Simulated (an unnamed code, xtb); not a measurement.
Relative energy of two structures of C4H8AlBr

We compare X, a triplet given by its coordinates, with Y, a singlet given by its coordinates. Both are isolated molecules in the gas phase, relaxed with B3LYP/def2-SVP.

X (Å):

| atom | x (Å) | y (Å) | z (Å) |
| --- | --- | --- | --- |
| C | -1.9702 | 1.0937 | 0.4613 |
| C | -1.2897 | 2.3741 | 0.7087 |
| C | -0.1219 | 2.4888 | 1.5810 |
| C | 1.3827 | 1.3405 | -1.3883 |
| Al | 0.5525 | 2.7689 | -0.3485 |
| Br | 0.7901 | 4.9668 | -0.9532 |
| H | -1.6456 | 0.3762 | -0.2985 |
| H | -2.8153 | 0.7993 | 1.0963 |
| H | -1.8981 | 3.2877 | 0.6139 |
| H | 0.0017 | 3.4069 | 2.1685 |
| H | 0.2755 | 1.5744 | 2.0383 |
| H | 2.4787 | 1.4645 | -1.4182 |
| H | 1.0305 | 1.3507 | -2.4337 |
| H | 1.1703 | 0.3432 | -0.9686 |

Close contacts (Å): C1–C2 1.47, C2–C3 1.46, C2–Al5 2.16, C3–Al5 2.06, C4–Al5 1.95, Al5–Br6 2.29, C1–H7 1.09, C1–H8 1.10, C2–H9 1.10, C3–H10 1.10, C3–H11 1.10, C4–H12 1.10, C4–H13 1.10, C4–H14 1.10.

Y (Å):

```yaml
atoms:
  - { symbol: C, position_ang: [0.3768, 1.8022, -1.5112] }
  - { symbol: C, position_ang: [1.0987, 1.3004, -0.4991] }
  - { symbol: C, position_ang: [0.6165, 0.3669, 0.5647] }
  - { symbol: C, position_ang: [1.9345, -2.0902, -1.4079] }
  - { symbol: Al, position_ang: [1.1396, -1.5261, 0.3065] }
  - { symbol: Br, position_ang: [3.7300, -1.7201, -0.5012] }
  - { symbol: H, position_ang: [0.8274, 2.4547, -2.2639] }
  - { symbol: H, position_ang: [-0.6919, 1.5854, -1.6199] }
  - { symbol: H, position_ang: [2.1642, 1.5635, -0.4507] }
  - { symbol: H, position_ang: [0.9804, 0.6741, 1.5629] }
  - { symbol: H, position_ang: [-0.4890, 0.3726, 0.6265] }
  - { symbol: H, position_ang: [0.8506, -2.6360, 1.3989] }
  - { symbol: H, position_ang: [1.9881, -3.1426, -1.7121] }
  - { symbol: H, position_ang: [1.9219, -1.4256, -2.2806] }
```

Close contacts (Å): C1–C2 1.34, C2–C3 1.50, C3–Al5 1.98, C4–Al5 1.97, C4–Br6 2.05, Al5–Br6 2.72, C1–H7 1.09, C1–H8 1.10, C2–H9 1.10, C3–H10 1.11, C3–H11 1.11, C4–H13 1.10, C4–H14 1.10, Al5–H12 1.58.

Q: Which of the two would you expect CCSD(T)/def2-SVP + ΔMP2/def2-TZVPP electronic energies to favour?

A: Structure Y; the calculation gives E(Y) − E(X) = −8.4 kcal/mol.

How the difference moves with the method:

```tsv
level	geometry	E(Y) − E(X) (kcal/mol)	departure from the last row (kcal/mol)	job, with rough time for the two
B3LYP/def2-SVP	B3LYP/def2-SVP	−4.6	+3.8	optimisation, 12 min
HF/def2-SVP	B3LYP/def2-SVP	+10.8	+19.1	part of the CCSD(T) run
MP2/def2-SVP	B3LYP/def2-SVP	−5.6	+2.8	part of the CCSD(T) run
CCSD(T)/def2-SVP	B3LYP/def2-SVP	−6.8	+1.6	single point
CCSD(T)/def2-SVP + ΔMP2/def2-TZVPP	B3LYP/def2-SVP	−8.4		single point, 8.7 min
```

HF/def2-SVP puts the two in the other order. The largest departure from CCSD(T)/def2-SVP + ΔMP2/def2-TZVPP is that of HF/def2-SVP, 19.1 kcal/mol. No reliable frequencies are at hand for Y, so it isn't confirmed as a minimum. Levels run at GFN2-xTB geometries aren't shown. The last row adds to CCSD(T) the change of the MP2 difference between the two basis sets, here −1.6 kcal/mol. The triplet state of X needn't be its ground state.

Open shells are spin-unrestricted. The correlated steps freeze 18 core orbitals; the filled d shell of Br is correlated, in a basis made for valence electrons. Run with the unnamed code, xtb 6.7.1; the last row on 2 threads of Intel(R) Xeon(R) Processor @ 2.50GHz (Skylake/Cascade Lake) on a shared host.
